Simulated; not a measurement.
Results at the PBE0-D4/def2-TZVP geometry: HOMO–LUMO gap (PBE0/def2-TZVPP) 5.72 eV; size of the dipole moment (ωB97M-V/def2-TZVPP) 1.40 D; LUMO energy (PBE/def2-TZVPP) -1.19 eV.

Each molecule was computed in one conformer, which needn't be the lowest.

Which molecule gave them?
A. `CCSc1ccccc1`
B. `C=CS[Si](O)(O)O`
C. `C=CS[Si](Cl)(Cl)Cl`
D. `C=CSC`

A. The others give `C=CSC`: 6.14, 1.50, -0.97; `C=CS[Si](O)(O)O`: 6.32, 1.57, -1.45; `C=CS[Si](Cl)(Cl)Cl`: 6.50, 1.54, -1.61.

Wall-clock time of a run on species here: PBE0-D4/def2-TZVP vibrational analysis, 3 min. It ran on 2 threads (processor not recorded). Development build of the program.
